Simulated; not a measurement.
**Cost against result**

Saddle point of C2H6BCl, closed shell (C₂H₆BCl ([CH3][B]([CH3])[Cl]) → CH₂BCl ([CH2][B][Cl]) + CH₄; bonds formed: C2–H4; bonds broken: B1–C2, C3–H4), PBE0-D4/def2-TZVP structure:

B1  (-0.167, 0.349, -0.569)
C2  (0.411, 0.396, 1.091)
C3  (-0.689, -0.903, -1.028)
H4  (0.727, -0.371, 0.003)
Cl5  (0.153, 1.878, -1.406)
H6  (1.409, 0.808, 1.243)
H7  (-0.310, 1.169, 1.368)
H8  (0.236, -0.476, 1.722)
H9  (-0.762, -1.767, -0.375)
H10  (-1.010, -1.083, -2.050)
(Å)

Barriers are electronic and count from the start structure reached by relaxing down the imaginary mode.

Computed with an electronic-structure code (basis: as named in each row); correlated methods freeze the cores. B3LYP uses VWN-RPA correlation. Extrapolation: Hartree–Fock as exp(−7.88 √X), correlation as X^−2.97.

Times are rough, for one single point on 4 threads of a shared host (Arm Neoverse V1).

The estimate by CCSD(T) at an estimated basis limit (MP2 extrapolated from triple and quadruple zeta, plus CCSD(T) − MP2 in triple zeta) is 300.8 kJ/mol.

```json
{"method": "HF", "basis": "STO-3G", "time (s)": "under 1", "barrier (kJ/mol)": "555.7", "method less estimate": "254.9"}
{"method": "PBE-D4", "basis": "STO-3G", "time (s)": "under 1", "barrier (kJ/mol)": "382.7", "method less estimate": "81.9"}
{"method": "SPW92", "basis": "def2-SVP", "time (s)": "under 1", "barrier (kJ/mol)": "259.3", "method less estimate": "-41.6"}
{"method": "B3LYP-D4", "basis": "6-31G", "time (s)": "under 1", "barrier (kJ/mol)": "321.8", "method less estimate": "20.9"}
{"method": "PBE-D4", "basis": "def2-SVP", "time (s)": "under 1", "barrier (kJ/mol)": "272.0", "method less estimate": "-28.9"}
{"method": "PBE0-D4", "basis": "def2-SVP", "time (s)": "under 1", "barrier (kJ/mol)": "296.8", "method less estimate": "-4.1"}
{"method": "SPW92", "basis": "def2-TZVPP", "time (s)": "1", "barrier (kJ/mol)": "255.7", "method less estimate": "-45.1"}
{"method": "PBE-D4", "basis": "def2-TZVPP", "time (s)": "2", "barrier (kJ/mol)": "268.7", "method less estimate": "-32.1"}
{"method": "BLYP-D4", "basis": "def2-TZVPP", "time (s)": "2", "barrier (kJ/mol)": "279.5", "method less estimate": "-21.4"}
{"method": "B3LYP-D4", "basis": "def2-TZVPP", "time (s)": "2", "barrier (kJ/mol)": "298.1", "method less estimate": "-2.8"}
{"method": "BHLYP-D4", "basis": "def2-TZVPP", "time (s)": "2", "barrier (kJ/mol)": "327.1", "method less estimate": "26.2"}
{"method": "PBE0-D4", "basis": "def2-TZVPP", "time (s)": "2", "barrier (kJ/mol)": "292.5", "method less estimate": "-8.4"}
{"method": "CCSD(T)", "basis": "def2-SVP", "time (s)": "2", "barrier (kJ/mol)": "310.5", "method less estimate": "9.6"}
{"method": "CAM-B3LYP-D4", "basis": "def2-TZVPP", "time (s)": "2", "barrier (kJ/mol)": "309.6", "method less estimate": "8.8"}
{"method": "wB97M-V", "basis": "def2-SVP", "time (s)": "3", "barrier (kJ/mol)": "308.2", "method less estimate": "7.4"}
{"method": "r2SCAN-D4", "basis": "def2-TZVPP", "time (s)": "3", "barrier (kJ/mol)": "287.3", "method less estimate": "-13.5"}
{"method": "r2SCAN0-D4", "basis": "def2-TZVPP", "time (s)": "3", "barrier (kJ/mol)": "303.4", "method less estimate": "2.6"}
{"method": "RPA on PBE", "basis": "def2-TZVPP", "time (s)": "4", "barrier (kJ/mol)": "297.3", "method less estimate": "-3.5"}
{"method": "B2PLYP", "basis": "def2-TZVPP", "time (s)": "4", "barrier (kJ/mol)": "302.1", "method less estimate": "1.2"}
{"method": "PBE-QIDH", "basis": "def2-TZVPP", "time (s)": "4", "barrier (kJ/mol)": "306.9", "method less estimate": "6.0"}
{"method": "wB97X-V", "basis": "def2-TZVPP", "time (s)": "6", "barrier (kJ/mol)": "313.4", "method less estimate": "12.5"}
{"method": "wB97M-V", "basis": "def2-TZVPP", "time (s)": "6", "barrier (kJ/mol)": "304.2", "method less estimate": "3.4"}
{"method": "B97M-V", "basis": "def2-TZVPP", "time (s)": "7", "barrier (kJ/mol)": "299.2", "method less estimate": "-1.7"}
{"method": "MP2", "basis": "def2-QZVPP", "time (s)": "19", "barrier (kJ/mol)": "296.0", "method less estimate": "-4.8"}
{"method": "CCSD(T)", "basis": "def2-TZVPP", "time (s)": "58", "barrier (kJ/mol)": "302.1", "method less estimate": "1.3"}
```

All methods are single points on the PBE0-D4 structures.

T1 diagnostic: at most 0.012. The restricted Hartree–Fock reference is unstable towards an unrestricted one at one or more of these structures.

Labels in which every atom is bracketed show which atoms are joined, not bond orders.
